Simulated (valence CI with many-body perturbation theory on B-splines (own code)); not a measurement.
# E1 transitions of Fr55+

Level of theory: relativistic CI+MBPT: four valence electrons over a frozen Dirac-Fock core [Ar] 3d10, radial functions for each j: 11 s, 11 p, 10 d, 8 f, 5 g, 2 h, with the one-electron correlation potential Σ1, the two-electron term Σ2, the three-electron term Σ3, Breit, model QED; selected CI, second order for the rest, scaled by the run's own slope (own B-spline code, finite nucleus).

No measured spectrum was set against this ion. As an estimate, large intervals hold to a few tenths of a per cent, small ones and those within an open d or f shell to about a per cent. Among the levels kept, up to 430 cm⁻¹ of a level comes from second order outside the variational space, and about a tenth of that is noise between levels of different J, which matters for small intervals.

Lines 101 to 150 of 587 in falling wavelength, among levels below 82.050 Ry, chosen from the strongest by gf and those to the six lowest levels. Wavelengths and rates use the calculated energies. Electric multipoles are in the length gauge with retardation, E1 and E2 with the static RPA response of the core. Weak lines are less certain than strong ones. Lines between different terms over intervals too small for the method are left out, as are lines whose strength nearly cancels. Where a level lies close to another of its J and parity, the split of strength between their lines is uncertain. The highest levels of a list are the least certain.

Levels are named by their leading jj configuration (3d3/2^4 stands for four electrons in 3d with j = 3/2), which in mixed levels can hold well under half, so a name can repeat and another be missing. Letters in brackets count levels of one name in rising energy.

```
λ vac (nm)                           Upper                           Lower   A (s⁻¹)  log gf  Branch %
     5.255  (4s 4p1/2 4p3/2 4f7/2) J=5 [c]  (4s 4p1/2 4p3/2 4d5/2) J=4 [c]  8.88e+10   -0.39       5.6
     5.246  (4s 4p1/2 4p3/2 4f7/2) J=3 [a]  (4s 4p1/2 4p3/2 4d5/2) J=3 [b]  8.64e+10   -0.60      11.7
     5.233          (4s 4p1/2^2 4f7/2) J=4          (4s 4p1/2^2 4d5/2) J=3  2.65e+11   -0.01      80.6
     5.225          (4s^2 4p3/2 4f7/2) J=4          (4s^2 4p3/2 4d5/2) J=4  5.13e+10   -0.72       5.9
     5.222  (4s 4p1/2 4d3/2 4d5/2) J=4 [b]  (4s 4p1/2 4p3/2 4d3/2) J=3 [c]  7.43e+10   -0.56      12.9
     5.221  (4s 4p1/2 4d3/2 4d5/2) J=3 [d]  (4s 4p1/2 4p3/2 4d3/2) J=2 [d]  6.51e+10   -0.73       2.2
     5.211      (4s 4p1/2 4d5/2^2) J=2 [a]  (4s 4p1/2 4p3/2 4d5/2) J=1 [c]  1.52e+11   -0.51       9.6
     5.204          (4s^2 4p3/2 4f7/2) J=3          (4s^2 4p3/2 4d5/2) J=2  2.98e+11   -0.07      79.5
     5.196  (4s 4p1/2 4p3/2 4f7/2) J=2 [b]  (4s 4p1/2 4p3/2 4d5/2) J=2 [b]  2.28e+11   -0.34      28.0
     5.191  (4s 4p1/2 4p3/2 4f7/2) J=4 [d]  (4s 4p1/2 4p3/2 4d5/2) J=3 [c]  1.74e+11   -0.20       7.7
     5.182  (4s 4p1/2 4p3/2 4f5/2) J=3 [e]  (4s 4p1/2 4p3/2 4d5/2) J=3 [c]  6.10e+10   -0.76       2.3
     5.156  (4s 4p1/2 4d3/2 4d5/2) J=3 [b]  (4s 4p1/2 4p3/2 4d3/2) J=3 [c]  9.15e+10   -0.59      11.4
     5.151  (4s 4p1/2 4p3/2 4d5/2) J=2 [b]      (4s 4p1/2 4p3/2^2) J=2 [b]  1.57e+11   -0.51      16.0
     5.129  (4s 4p1/2 4p3/2 4f7/2) J=2 [a]  (4s 4p1/2 4p3/2 4d5/2) J=2 [a]  1.37e+11   -0.57      15.3
     5.118  (4s 4p1/2 4p3/2 4f5/2) J=4 [d]  (4s 4p1/2 4p3/2 4d5/2) J=3 [a]  6.68e+10   -0.63       4.1
     5.107  (4s 4p1/2 4p3/2 4f7/2) J=4 [c]  (4s 4p1/2 4p3/2 4d5/2) J=4 [b]  4.41e+10   -0.81       2.8
     5.095      (4s 4p1/2 4d5/2^2) J=3 [a]  (4s 4p1/2 4p3/2 4d5/2) J=2 [c]  3.74e+11    0.01      22.3
     5.094  (4s 4p1/2 4d3/2 4d5/2) J=4 [a]      (4s 4p1/2 4p3/2 4d3/2) J=4  4.36e+10   -0.82      12.4
     5.091      (4s 4p1/2 4p3/2 4f7/2) J=6      (4s 4p1/2 4p3/2 4d5/2) J=5  3.27e+11    0.22      92.1
     5.081  (4s 4p1/2 4p3/2 4f7/2) J=5 [c]  (4s 4p1/2 4p3/2 4d5/2) J=4 [b]  2.73e+11    0.07      17.2
     5.081      (4s 4p1/2 4p3/2 4f7/2) J=1  (4s 4p1/2 4p3/2 4d5/2) J=1 [a]  1.32e+11   -0.81      16.6
     5.080  (4s 4p1/2 4p3/2 4f7/2) J=4 [a]  (4s 4p1/2 4p3/2 4d5/2) J=4 [a]  8.03e+10   -0.55      10.1
     5.066          (4s^2 4p3/2 4f7/2) J=5          (4s^2 4p3/2 4d5/2) J=4  4.39e+11    0.27     100.0
     5.065  (4s 4p1/2 4p3/2 4f7/2) J=5 [a]  (4s 4p1/2 4p3/2 4d5/2) J=4 [a]  3.14e+11    0.12      63.5
     5.055          (4s 4p1/2 4d5/2^2) J=1  (4s 4p1/2 4p3/2 4d5/2) J=2 [d]  1.43e+11   -0.79       8.8
     5.052      (4s 4p1/2 4d5/2^2) J=2 [a]  (4s 4p1/2 4p3/2 4d5/2) J=1 [b]  2.66e+11   -0.29      16.8
     5.050      (4s 4p1/2 4d5/2^2) J=4 [a]  (4s 4p1/2 4p3/2 4d5/2) J=3 [c]  4.25e+11    0.17      21.6
     5.043      (4s 4p1/2 4d5/2^2) J=2 [b]  (4s 4p1/2 4p3/2 4d5/2) J=3 [d]  1.26e+11   -0.62       8.8
     5.032  (4s 4p1/2 4p3/2 4f7/2) J=5 [b]      (4s 4p1/2 4p3/2 4d5/2) J=5  1.82e+11   -0.12      34.4
     5.023          (4s^2 4p3/2 4f5/2) J=4          (4s^2 4p3/2 4d5/2) J=4  1.25e+11   -0.37       9.1
     5.020          (4s^2 4p3/2 4f7/2) J=2          (4s^2 4p3/2 4d5/2) J=2  3.29e+11   -0.21      62.7
     5.013      (4s 4p1/2 4d5/2^2) J=4 [b]  (4s 4p1/2 4p3/2 4d5/2) J=3 [d]  9.76e+11    0.52      55.9
     5.011  (4s 4p1/2 4p3/2 4f7/2) J=2 [c]  (4s 4p1/2 4p3/2 4d5/2) J=1 [a]  2.08e+11   -0.41      12.0
     5.010      (4s 4p1/2 4d5/2^2) J=2 [b]  (4s 4p1/2 4p3/2 4d5/2) J=2 [c]  2.95e+11   -0.26      20.6
     5.002      (4s 4p1/2 4d5/2^2) J=3 [b]  (4s 4p1/2 4p3/2 4d5/2) J=2 [d]  1.16e+12    0.48      53.9
     4.999  (4s 4p1/2 4p3/2 4f7/2) J=4 [d]  (4s 4p1/2 4p3/2 4d5/2) J=3 [b]  2.42e+11   -0.09      10.7
     4.998  (4s 4p1/2 4p3/2 4f7/2) J=3 [c]  (4s 4p1/2 4p3/2 4d5/2) J=2 [b]  1.15e+11   -0.52       5.3
     4.987       (4p1/2^2 4p3/2 4d5/2) J=2           (4p1/2^2 4p3/2^2) J=2  2.77e+11   -0.29      18.4
     4.983          (4s 4p1/2 4d5/2^2) J=5  (4s 4p1/2 4p3/2 4d5/2) J=4 [c]  6.01e+11    0.39      43.2
     4.981  (4s 4p1/2 4p3/2 4f5/2) J=2 [d]  (4s 4p1/2 4p3/2 4d5/2) J=2 [a]  8.45e+10   -0.80       3.6
     4.979      (4s 4p3/2^2 4d5/2) J=1 [a]                (4s 4p3/2^3) J=2  3.21e+11   -0.45      15.4
     4.979      (4s 4p1/2 4d5/2^2) J=2 [b]  (4s 4p1/2 4p3/2 4d5/2) J=1 [c]  2.17e+11   -0.39      15.2
     4.977      (4s 4p1/2 4p3/2 4f5/2) J=5  (4s 4p1/2 4p3/2 4d5/2) J=4 [a]  1.16e+11   -0.32      13.5
     4.974              (4s^2 4d5/2^2) J=2          (4s^2 4p3/2 4d5/2) J=1  5.62e+11    0.02      40.7
     4.974  (4s 4p1/2 4p3/2 4d5/2) J=1 [a]          (4s 4p1/2 4p3/2^2) J=0  1.57e+11   -0.76      15.5
     4.973          (4s^2 4d3/2 4d5/2) J=3          (4s^2 4p3/2 4d3/2) J=3  1.29e+11   -0.47       3.8
     4.971          (4s 4p1/2^2 4d5/2) J=2          (4s 4p1/2^2 4p3/2) J=1  4.09e+11   -0.12      71.7
     4.969  (4s 4p1/2 4d3/2 4d5/2) J=3 [b]  (4s 4p1/2 4p3/2 4d3/2) J=2 [b]  1.51e+11   -0.41      18.8
     4.961  (4s 4p1/2 4p3/2 4f5/2) J=1 [a]  (4s 4p1/2 4p3/2 4d3/2) J=1 [c]  1.38e+11   -0.82      14.9
     4.959      (4s 4p3/2^2 4d5/2) J=3 [a]                (4s 4p3/2^3) J=2  6.67e+10   -0.76       4.3
```

Run time: the run behind this took 2.5 min (wall time) on one thread of Arm Neoverse V1. The host was shared, so the time is rough.
